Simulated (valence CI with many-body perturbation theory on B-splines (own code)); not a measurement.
Results of a calculation; reference values are marked as such.
# Hyperfine factors and g values of Ts LIII

Level of theory: valence CI with perturbative core correlation (CI+MBPT): five valence electrons over a frozen Dirac-Fock core [Kr] 4d10 4f14, radial functions for each j: 11 s, 11 p, 10 d, 8 f, 5 g, 2 h, with the one-electron correlation potential Σ1 (screened to all orders), the two-electron term Σ2, the three-electron term Σ3, Breit, model QED; selected single and double excitations, second order for the rest, scaled by the run's own slope (own B-spline code, finite nucleus).

The last digits are not significant, and no measured levels were compared; by estimate large intervals hold to a few tenths of a per cent, small ones and those within an open d or f shell to about a per cent. The list stops below the first excitations out of the core. The start configuration was taken from a lighter ion of the sequence.

A/g_I is the dipole constant over the nuclear g factor μ/I (μ in nuclear magnetons, uniformly magnetised nucleus), B/Q the quadrupole constant per barn. Both hold the static response of the core; the bare values leave it out. Large factors of s and p1/2 electrons are usually good to 5 to 10 %; those of open d and f shells near neutrality can be off by tens of per cent, and small factors of p3/2, d and f electrons come from cancelling terms and can be off by a factor of two or in sign, in half-filled shells by more. B is blank for J = 1/2, where it vanishes, and for nearly pure S terms. Energies count from the lowest level.

Levels are named by their leading jj configuration (3d3/2^4 stands for four electrons in 3d with j = 3/2), which in mixed levels can hold well under half, so a name can repeat and another be missing.

| Level | E (cm⁻¹) | g | A/g_I (MHz) | A/g_I bare | B/Q (MHz/b) | B/Q bare |
| --- | --- | --- | --- | --- | --- | --- |
| (5s^2 5p1/2^2 5p3/2) J=3/2 | 0 | 1.335 | 93300 | 87300 | 253000 | 243000 |
| (5s^2 5p1/2^2 5d3/2) J=3/2 | 1507300 | 0.790 | 53700 | 49900 | 49400 | 45000 |
| (5s^2 5p1/2^2 5d5/2) J=5/2 | 2031600 | 1.197 | 15700 | 15000 | 32800 | 28300 |
| (5s^2 5p1/2 5p3/2^2) J=3/2 | 2898800 | 1.462 | -734000 | -714000 | 13700 | 13300 |
| (5s^2 5p1/2 5p3/2^2) J=5/2 | 2934400 | 1.194 | 921000 | 889000 | 835 | 876 |
| (5s^2 5p1/2 5p3/2^2) J=1/2 | 2988800 | 0.656 | 4230000 | 4100000 |  |  |

The run behind this took 82 s of wall time on one thread of Arm Neoverse V2. The host was shared, so the time is rough.
